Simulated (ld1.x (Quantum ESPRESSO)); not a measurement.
## silver (Ag): PAW pseudisation with PW91, fully relativistic reference atom.

ld1.x (Quantum ESPRESSO) 7.5 was run on this input:

```
&input
   title='Ag', zed=47., rel=2, dft='PW91', iswitch=3,
   config='[Kr] 4d9 5s0 5p0', rel_dist='average',
   nld=5, rlderiv=2.15, eminld=-11.0, emaxld=5.0, deld=0.04
 /
 &inputp
   pseudotype=3, lpaw=.true., tm=.true., lloc=-1, rcloc=1.15,
   nlcc=.true.,
   which_augfun='BESSEL', rmatch_augfun=1.25,
   file_pseudopw='Ag.UPF', file_wfcaegen='ae.wfc', file_wfcncgen='nc.wfc', file_beta='beta', file_chi='chi', file_wfcusgen='us.wfc'
 /
6
4S  1  0   2.00   0.00  1.60  1.80  0.0
5S  2  0   0.00   0.00  1.60  1.80  0.0
4P  2  1   6.00   0.00  1.50  1.95  0.0
5P  3  1   0.00   0.00  1.50  1.95  0.0
4D  3  2   9.00   0.00  1.25  1.45  0.0
4D  3  2   0.00  -1.50  1.25  1.45  0.0
 &test
   configts(1)='4s2 4p6 4d9 5s0 5p0'
 /
```

Command:

```bash
ld1.x < Ag.in > Ag.out
```

Output (shortened: banner, matrices, multipoles, cross overlaps and the repeated all-electron block are left out):

```
Program LD1 v.7.5
     --------------------------- All-electron run ----------------------------

     Ag
     dirac relativistic calculation

     atomic number is 47.00
     dft =PW91   lsd =0 sic =0 latt =0  beta=0.20 tr2=1.0E-14
     Exchange-correlation= PW91
                           (   1   4   2   2   0   0   0)
     mesh =1237 r(mesh) =  99.46963 a.u. xmin = -7.00 dx = 0.01250
     1 Ry =  13.60569312 eV, c = 137.03599908

     n l j   nl                  e(Ry)          e(Ha)          e(eV)
     Spin orbit split results
     1 0 0.5 1S 1( 2.00)     -1862.5791      -931.2896    -25341.6802
     2 0 0.5 2S 1( 2.00)      -275.6035      -137.8017     -3749.7765
     2 1 0.5 2P 1( 2.00)      -256.2547      -128.1273     -3486.5225
     2 1 1.5 2P 1( 4.00)      -243.3625      -121.6813     -3311.1160
     3 0 0.5 3S 1( 2.00)       -51.8930       -25.9465      -706.0401
     3 1 0.5 3P 1( 2.00)       -44.1951       -22.0976      -601.3056
     3 1 1.5 3P 1( 4.00)       -41.9199       -20.9600      -570.3498
     4 0 0.5 4S 1( 2.00)        -8.6451        -4.3226      -117.6226
     4 1 0.5 4P 1( 2.00)        -6.2161        -3.1080       -84.5741
     4 1 1.5 4P 1( 4.00)        -5.8377        -2.9189       -79.4261
     3 2 1.5 3D 1( 4.00)       -28.2863       -14.1431      -384.8541
     3 2 2.5 3D 1( 6.00)       -27.8281       -13.9140      -378.6202
     4 2 1.5 4D 1( 3.60)        -2.1565        -1.0782       -29.3403
     4 2 2.5 4D 1( 5.40)        -2.1110        -1.0555       -28.7218
     5 0 0.5 5S 1( 0.00)        -1.5368        -0.7684       -20.9092
     5 1 0.5 5P 1( 0.00)        -1.0884        -0.5442       -14.8086
     5 1 1.5 5P 1( 0.00)        -1.0557        -0.5279       -14.3641
     Averaged results
     1 0     1S 1( 2.00)     -1862.5791      -931.2896    -25341.6802
     2 0     2S 1( 2.00)      -275.6035      -137.8017     -3749.7765
     2 1     2P 1( 6.00)      -247.6599      -123.8300     -3369.5849
     3 0     3S 1( 2.00)       -51.8930       -25.9465      -706.0401
     3 1     3P 1( 6.00)       -42.6783       -21.3392      -580.6684
     4 0     4S 1( 2.00)        -8.6451        -4.3226      -117.6226
     4 1     4P 1( 6.00)        -5.9638        -2.9819       -81.1421
     3 2     3D 1(10.00)       -28.0113       -14.0057      -381.1138
     4 2     4D 1( 9.00)        -2.1292        -1.0646       -28.9692
     5 0     5S 1( 0.00)        -1.5368        -0.7684       -20.9092
     5 1     5P 1( 0.00)        -1.0666        -0.5333       -14.5123

     final scf error:  9.9E-15 reached in  22 iterations

     Etot =  -10633.943278 Ry,   -5316.971639 Ha, -144682.168934 eV

     Ekin =   11129.044368 Ry,    5564.522184 Ha,  151418.362419 eV
     Encl =  -25713.910791 Ry,  -12856.955395 Ha, -349855.579210 eV
     Eh   =    4250.177271 Ry,    2125.088635 Ha,   57826.607664 eV
     Exc  =    -299.254126 Ry,    -149.627063 Ha,   -4071.559808 eV

     normalization and overlap integrals

     s(1S/1S) =  1.000000  <r> =   0.0311  <r2> =    0.0013  r(max) =   0.0202
     s(2S/2S) =  1.000000  <r> =   0.1345  <r2> =    0.0214  r(max) =   0.1136
     s(2P/2P) =  1.000000  <r> =   0.1141  <r2> =    0.0160  r(max) =   0.0885
     s(2P/2P) =  1.000000  <r> =   0.1192  <r2> =    0.0173  r(max) =   0.0930
     s(3S/3S) =  1.000000  <r> =   0.3683  <r2> =    0.1553  r(max) =   0.3328
     s(3P/3P) =  1.000000  <r> =   0.3600  <r2> =    0.1508  r(max) =   0.3206
     s(3P/3P) =  1.000000  <r> =   0.3709  <r2> =    0.1598  r(max) =   0.3287
     s(4S/4S) =  1.000000  <r> =   0.9096  <r2> =    0.9375  r(max) =   0.8186
     s(4P/4P) =  1.000000  <r> =   0.9742  <r2> =    1.0870  r(max) =   0.8606
     s(4P/4P) =  1.000000  <r> =   1.0048  <r2> =    1.1565  r(max) =   0.8824
     s(3D/3D) =  1.000000  <r> =   0.3437  <r2> =    0.1409  r(max) =   0.2725
     s(3D/3D) =  1.000000  <r> =   0.3472  <r2> =    0.1436  r(max) =   0.2759
     s(4D/4D) =  1.000000  <r> =   1.2998  <r2> =    2.0251  r(max) =   1.0124
     s(4D/4D) =  1.000000  <r> =   1.3164  <r2> =    2.0780  r(max) =   1.0252
     s(5S/5S) =  1.000000  <r> =   2.5394  <r2> =    7.2627  r(max) =   2.1976
     s(5P/5P) =  1.000000  <r> =   3.0191  <r2> =   10.2672  r(max) =   2.6178
     s(5P/5P) =  1.000000  <r> =   3.0970  <r2> =   10.7890  r(max) =   2.7179

     ------------------------ End of All-electron run ------------------------

     --------------------- Generating PAW atomic setup --------------------

      Generating local potential from pseudized AE potential:
      Matching radius rcloc =   1.1500

      Local pseudo, rcloc= 1.162 Estimated cut-off energy=    18.12 Ry

      Computing core charge for nlcc:

       r > 0.59 : true rho core
       r < 0.59 : rho core = a sin(br)/r    a=  45.18  b=   4.57

      Integrated core pseudo-charge :   7.43

     Fully relativistic calculation: |psi|^2

     Wfc 4S LC norm =  0.99955617 SC norm =  0.00044378 missing  0.00000004
     Speed at rcutus      0.496 a.u.,  v/c =  0.003618,  (v/c)^2 = -0.00001309

     Wfc 5S LC norm =  0.99993666 SC norm =  0.00005883 missing  0.00000451
     Speed at rcutus      0.910 a.u.,  v/c =  0.006644,  (v/c)^2 =  0.00004414

     Wfc 4P LC norm =  0.99961300 SC norm =  0.00038693 missing  0.00000007
     Speed at rcutus      0.404 a.u.,  v/c =  0.002952,  (v/c)^2 = -0.00000871

     Wfc 4P LC norm =  0.99963279 SC norm =  0.00036698 missing  0.00000023
     Speed at rcutus      0.423 a.u.,  v/c =  0.003083,  (v/c)^2 = -0.00000951

     Wfc 5P LC norm =  0.99995576 SC norm =  0.00004348 missing  0.00000076
     Speed at rcutus      0.753 a.u.,  v/c =  0.005497,  (v/c)^2 =  0.00003021

     Wfc 5P LC norm =  0.99995768 SC norm =  0.00003503 missing  0.00000728
     Speed at rcutus      0.716 a.u.,  v/c =  0.005226,  (v/c)^2 =  0.00002731

     Wfc 4D LC norm =  0.99977203 SC norm =  0.00022788 missing  0.00000009
     Speed at rcutus      1.360 a.u.,  v/c =  0.009925,  (v/c)^2 =  0.00009851

     Wfc 4D LC norm =  0.99977709 SC norm =  0.00022021 missing  0.00000269
     Speed at rcutus      1.377 a.u.,  v/c =  0.010050,  (v/c)^2 =  0.00010101
      Wfc-us  4S rcutus= 1.822  Estimated cut-off energy=    17.51 Ry
      Wfc-us  5S rcutus= 1.822  Estimated cut-off energy=    35.87 Ry
      Wfc-us  4P rcutus= 1.964  Estimated cut-off energy=    23.11 Ry
      Wfc-us  4P rcutus= 1.964  Estimated cut-off energy=    22.97 Ry
      Wfc-us  5P rcutus= 1.964  Estimated cut-off energy=    17.85 Ry
      Wfc-us  5P rcutus= 1.964  Estimated cut-off energy=    17.62 Ry
      Wfc-us  4D rcutus= 1.455  Estimated cut-off energy=    54.54 Ry
      Wfc-us  4D rcutus= 1.455  Estimated cut-off energy=    54.46 Ry
      Wfc-us  4D rcutus= 1.455  Estimated cut-off energy=    57.10 Ry
      Wfc-us  4D rcutus= 1.455  Estimated cut-off energy=    56.75 Ry

     Required augmentation: BESSEL   radius:    1.250000
     Suggested rho cutoff for augmentation:  63.33 Ry

     Estimated PAW energy = -557.341587 Ryd

     ------------------- End of pseudopotential generation -------------------

     Computing logarithmic derivative in   2.15679
     Computing logarithmic derivative in   2.15679
     Computing the partial wave expansion
     R is outside the sphere for l=    0 j= 0.50
     R is outside the sphere for l=    0 j= 0.50
     R is outside the sphere for l=    1 j= 0.50
     R is outside the sphere for l=    1 j= 0.50
     R is outside the sphere for l=    1 j= 1.50
     R is outside the sphere for l=    1 j= 1.50
     R is outside the sphere for l=    2 j= 1.50
     R is outside the sphere for l=    2 j= 1.50
     R is outside the sphere for l=    2 j= 2.50
     R is outside the sphere for l=    2 j= 2.50

     ---------------------- Testing the pseudopotential ----------------------

     Ag
     dirac relativistic calculation

     atomic number is 47.00   valence charge is 19.00
     dft = SLA  PW   GGX  GGC   lsd =0 sic =0 latt =0  beta=0.20 tr2=1.0E-14
     mesh =1237 r(mesh) =  99.46963 xmin = -7.00 dx = 0.01250

     n l  j  nl             e AE (Ry)       e PS (Ry)    De AE-PS (Ry)
     1 0 0.5 4S   1( 2.00)       -8.64510       -8.64512        0.00001
     2 1 0.5 4P   1( 2.00)       -6.21608       -6.21609        0.00001
     2 1 1.5 4P   1( 4.00)       -5.83771       -5.83772        0.00001
     3 2 1.5 4D   1( 3.60)       -2.15647       -2.15648        0.00001
     3 2 2.5 4D   1( 5.40)       -2.11102       -2.11104        0.00003
     2 0 0.5 5S   1( 0.00)       -1.53680       -1.53681        0.00001
     3 1 0.5 5P   1( 0.00)       -1.08841       -1.08841       -0.00000
     3 1 1.5 5P   1( 0.00)       -1.05574       -1.05575        0.00000

     eps = 4.4E-15  iter =  5

     Etot =  -10633.943278 Ry,   -5316.971639 Ha, -144682.168934 eV
     Etotps =  -557.341629 Ry,    -278.670815 Ha,   -7583.019172 eV

     Ekin =     394.715804 Ry,     197.357902 Ha,    5370.382104 eV
     Encl =    -881.391644 Ry,    -440.695822 Ha,  -11991.944231 eV
     Ehrt =     228.588314 Ry,     114.294157 Ha,    3110.102458 eV
     Ecxc =    -299.254104 Ry,    -149.627052 Ha,   -4071.559504 eV
     (Ecc =     -22.525593 Ry,     -11.262797 Ha,    -306.476306 eV)

     ---------------------- End of pseudopotential test ----------------------
```

Generation and configuration tests took about 5.8 s on one core of a shared server CPU.

Transferability test of the new file with ld1.x, input:

```
&input
   title='Ag', zed=47., rel=2, dft='PW91', iswitch=2,
   config='[Kr] 4d9 5s0 5p0', rel_dist='average'
 /
 &test
   file_pseudo='Ag.UPF', nconf=8,
   configts(1)='4s2 4p6 4d9 5s0 5p0',
   configts(2)='4s2 4p6 4d10 5s1 5p0',
   configts(3)='4s2 4p6 4d10 5s0 5p0',
   configts(4)='4s2 4p6 4d8 5s0 5p0',
   configts(5)='4s2 4p5 4d10 5s1 5p0',
   configts(6)='4s2 4p6 4d9 5s1 5p0',
   configts(7)='4s2 4p6 4d7 5s0 5p0',
   configts(8)='4s2 4p6 4d10 5s0 5p1'
 /
```

```bash
ld1.x < Ag.test.in > Ag.test.out
```

Pseudopotential blocks of its output, shortened (energy terms left out):

```
     ---------------------- Testing the pseudopotential ----------------------

     n l  j  nl             e AE (Ry)       e PS (Ry)    De AE-PS (Ry)
     1 0 0.5 4S   1( 2.00)       -8.64510       -8.64512        0.00001
     2 1 0.5 4P   1( 2.00)       -6.21608       -6.21609        0.00001
     2 1 1.5 4P   1( 4.00)       -5.83771       -5.83772        0.00001
     3 2 1.5 4D   1( 3.60)       -2.15647       -2.15648        0.00001
     3 2 2.5 4D   1( 5.40)       -2.11102       -2.11104        0.00003
     2 0 0.5 5S   1( 0.00)       -1.53680       -1.53681        0.00001
     3 1 0.5 5P   1( 0.00)       -1.08841       -1.08841       -0.00000
     3 1 1.5 5P   1( 0.00)       -1.05574       -1.05575        0.00000

     eps = 6.8E-15  iter =  4

     Etot =  -10633.943278 Ry,   -5316.971639 Ha, -144682.168934 eV
     Etotps =  -557.341629 Ry,    -278.670814 Ha,   -7583.019169 eV

     ---------------------- End of pseudopotential test ----------------------

          ---------------------- Testing the pseudopotential ----------------------

     n l  j  nl             e AE (Ry)       e PS (Ry)    De AE-PS (Ry)
     1 0 0.5 4S   1( 2.00)       -6.98685       -6.98706        0.00020
     2 1 0.5 4P   1( 2.00)       -4.56556       -4.56572        0.00017
     2 1 1.5 4P   1( 4.00)       -4.19071       -4.19089        0.00018
     3 2 1.5 4D   1( 4.00)       -0.57645       -0.57664        0.00019
     3 2 2.5 4D   1( 6.00)       -0.53545       -0.53565        0.00021
     2 0 0.5 5S   1( 1.00)       -0.32799       -0.32807        0.00008
     3 1 0.5 5P   1( 0.00)       -0.06396       -0.06407        0.00011
     3 1 1.5 5P   1( 0.00)       -0.05593       -0.05603        0.00010

     eps = 6.9E-15  iter = 18

     Etot =  -10636.149885 Ry,   -5318.074943 Ha, -144712.191346 eV
     Etotps =  -559.548393 Ry,    -279.774197 Ha,   -7613.043723 eV
     dEtot_ae =      -2.206607 Ry
     dEtot_ps =      -2.206764 Ry,   Delta E=       0.000157 Ry

     ---------------------- End of pseudopotential test ----------------------

          ---------------------- Testing the pseudopotential ----------------------

     n l  j  nl             e AE (Ry)       e PS (Ry)    De AE-PS (Ry)
     1 0 0.5 4S   1( 2.00)       -7.59261       -7.59279        0.00018
     2 1 0.5 4P   1( 2.00)       -5.17314       -5.17298       -0.00016
     2 1 1.5 4P   1( 4.00)       -4.79910       -4.79890       -0.00020
     3 2 1.5 4D   1( 4.00)       -1.18034       -1.18041        0.00007
     3 2 2.5 4D   1( 6.00)       -1.13862       -1.13870        0.00008
     2 0 0.5 5S   1( 0.00)       -0.83665       -0.83686        0.00021
     3 1 0.5 5P   1( 0.00)       -0.48528       -0.48539        0.00012
     3 1 1.5 5P   1( 0.00)       -0.46624       -0.46634        0.00011

     eps = 2.8E-15  iter = 16

     Etot =  -10635.574571 Ry,   -5317.787286 Ha, -144704.363804 eV
     Etotps =  -558.973006 Ry,    -279.486503 Ha,   -7605.215189 eV
     dEtot_ae =      -1.631293 Ry
     dEtot_ps =      -1.631377 Ry,   Delta E=       0.000085 Ry

     ---------------------- End of pseudopotential test ----------------------

          ---------------------- Testing the pseudopotential ----------------------

     n l  j  nl             e AE (Ry)       e PS (Ry)    De AE-PS (Ry)
     1 0 0.5 4S   1( 2.00)       -9.82843       -9.82817       -0.00026
     2 1 0.5 4P   1( 2.00)       -7.38567       -7.38595        0.00029
     2 1 1.5 4P   1( 4.00)       -7.00101       -7.00137        0.00036
     3 2 1.5 4D   1( 3.20)       -3.24995       -3.24969       -0.00026
     3 2 2.5 4D   1( 4.80)       -3.20063       -3.20040       -0.00023
     2 0 0.5 5S   1( 0.00)       -2.32052       -2.32157        0.00105
     3 1 0.5 5P   1( 0.00)       -1.78825       -1.78859        0.00034
     3 1 1.5 5P   1( 0.00)       -1.74186       -1.74224        0.00039

     eps = 4.3E-15  iter = 21

     Etot =  -10631.277254 Ry,   -5315.638627 Ha, -144645.895827 eV
     Etotps =  -554.675677 Ry,    -277.337838 Ha,   -7546.747043 eV
     dEtot_ae =       2.666024 Ry
     dEtot_ps =       2.665952 Ry,   Delta E=       0.000072 Ry

     ---------------------- End of pseudopotential test ----------------------

          ---------------------- Testing the pseudopotential ----------------------

     n l  j  nl             e AE (Ry)       e PS (Ry)    De AE-PS (Ry)
     1 0 0.5 4S   1( 2.00)       -8.02861       -8.03004        0.00143
     2 1 0.5 4P   1( 1.67)       -5.59102       -5.59242        0.00141
     2 1 1.5 4P   1( 3.33)       -5.20844       -5.20974        0.00130
     3 2 1.5 4D   1( 4.00)       -1.51058       -1.51102        0.00044
     3 2 2.5 4D   1( 6.00)       -1.46460       -1.46503        0.00044
     2 0 0.5 5S   1( 1.00)       -0.95183       -0.95166       -0.00016
     3 1 0.5 5P   1( 0.00)       -0.56078       -0.56075       -0.00003
     3 1 1.5 5P   1( 0.00)       -0.53759       -0.53759       -0.00000

     eps = 5.9E-15  iter = 14

     Etot =  -10631.340167 Ry,   -5315.670084 Ha, -144646.751803 eV
     Etotps =  -554.738036 Ry,    -277.369018 Ha,   -7547.595484 eV
     dEtot_ae =       2.603111 Ry
     dEtot_ps =       2.603593 Ry,   Delta E=      -0.000482 Ry

     ---------------------- End of pseudopotential test ----------------------

          ---------------------- Testing the pseudopotential ----------------------

     n l  j  nl             e AE (Ry)       e PS (Ry)    De AE-PS (Ry)
     1 0 0.5 4S   1( 2.00)       -7.92396       -7.92372       -0.00024
     2 1 0.5 4P   1( 2.00)       -5.49451       -5.49455        0.00004
     2 1 1.5 4P   1( 4.00)       -5.11596       -5.11598        0.00002
     3 2 1.5 4D   1( 3.60)       -1.44624       -1.44550       -0.00075
     3 2 2.5 4D   1( 5.40)       -1.40168       -1.40097       -0.00072
     2 0 0.5 5S   1( 1.00)       -0.94331       -0.94384        0.00053
     3 1 0.5 5P   1( 0.00)       -0.55714       -0.55704       -0.00010
     3 1 1.5 5P   1( 0.00)       -0.53439       -0.53431       -0.00008

     eps = 5.9E-15  iter = 15

     Etot =  -10635.178158 Ry,   -5317.589079 Ha, -144698.970320 eV
     Etotps =  -558.576776 Ry,    -279.288388 Ha,   -7599.824200 eV
     dEtot_ae =      -1.234879 Ry
     dEtot_ps =      -1.235147 Ry,   Delta E=       0.000268 Ry

     ---------------------- End of pseudopotential test ----------------------

          ---------------------- Testing the pseudopotential ----------------------

     n l  j  nl             e AE (Ry)       e PS (Ry)    De AE-PS (Ry)
     1 0 0.5 4S   1( 2.00)      -11.11723      -11.11688       -0.00035
     2 1 0.5 4P   1( 2.00)       -8.65721       -8.65796        0.00074
     2 1 1.5 4P   1( 4.00)       -8.26455       -8.26546        0.00091
     3 2 1.5 4D   1( 2.80)       -4.44018       -4.43959       -0.00059
     3 2 2.5 4D   1( 4.20)       -4.38688       -4.38634       -0.00054
     2 0 0.5 5S   1( 0.00)       -3.17422       -3.17959        0.00536  !
     3 1 0.5 5P   1( 0.00)       -2.56641       -2.56902        0.00261
     3 1 1.5 5P   1( 0.00)       -2.50626       -2.50901        0.00275

     eps = 4.1E-15  iter = 20

     Etot =  -10627.470407 Ry,   -5313.735203 Ha, -144594.101025 eV
     Etotps =  -550.869195 Ry,    -275.434598 Ha,   -7494.957219 eV
     dEtot_ae =       6.472872 Ry
     dEtot_ps =       6.472434 Ry,   Delta E=       0.000438 Ry

     ---------------------- End of pseudopotential test ----------------------
```

The test run then stopped with an error in new_paw_hamiltonian: “negative rho”.
